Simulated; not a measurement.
Reactions of C2H5BrSi, SMILES `C=C([SiH3])Br`.

Program: an electronic-structure code. Geometries: PBE0-D4/def2-TZVP. ΔE: electronic, gas phase. CCSD(T)/CBS adds triple-zeta CCSD(T) − MP2 to the extrapolated MP2 energy (def2 sets, frozen cores). This one scheme is used for every species, atoms too. No spin–orbit coupling; open shells (•) take unrestricted orbitals. Spin–orbit coupling would lower the free atoms: a little for C, Si; clearly for Br. For Br, Ga, Se outer-core shells are correlated without core-valence functions, so the limit isn't a true one: a few kJ/mol of doubt a bond, and 10 to 20 or more in all where bonds break to atoms. Scalar relativity is left out up to krypton. Each species was taken in one conformer, which may not be the lowest.

Q: Order these by ΔE at CCSD(T)/CBS, lowest first. (Estimate.)
A. `C=C([SiH3])Br` + `N[SiH3]` → `C=C(Br)N[SiH3]` + SiH₄
B. `C=C([SiH3])Br` → Br• + 2 C• + 5 H• + Si•
C. `C=C([SiH3])Br` → `C=CBr` + `[SiH2]`
D. `C=C([SiH3])Br` + H₂Se → `[SiH3][SeH]` + `C=CBr`
E. `C=C([SiH3])Br` + `C[O][Ga]([OH])[SH]` → `C[O][Ga]([SH])[O][SiH3]` + `C=CBr`
F. `C=C([SiH3])Br` + `BCOCO` → `OCOC[SiH3]` + `BC(=C)Br`
G. `C=C([SiH3])Br` + `C=C(C)[SiH3]` → `C=C([SiH3])C[SiH3]` + `C=CBr`
H. `C=C([SiH3])Br` → `C=C[SiH2]Br`

A: H (-143.6 kJ/mol), E (-92.5 kJ/mol), D (-53.8 kJ/mol), F (+0.9 kJ/mol), G (+12.2 kJ/mol), A (+41.3 kJ/mol), C (+242.6 kJ/mol), B (+3113.5 kJ/mol).

Largest T1 diagnostic: 0.014, for `[SiH2]`.

Wall-clock times of runs on species here (3 to 15 atoms): PBE0-D4/def2-TZVP relaxation (16 runs), 1.3 s to 2.3 min each on 2 to 4 threads, plus one NVIDIA H100 GPU for 2 of the runs; PBE0-D4/def2-TZVP vibrational analysis (10 runs), 0.9 s to 4.7 min each on 2 to 4 threads. They ran on various AMD EPYC, Arm Neoverse and Intel Xeon processors (where recorded). Some hosts and some GPUs were shared, and the program was a development build.
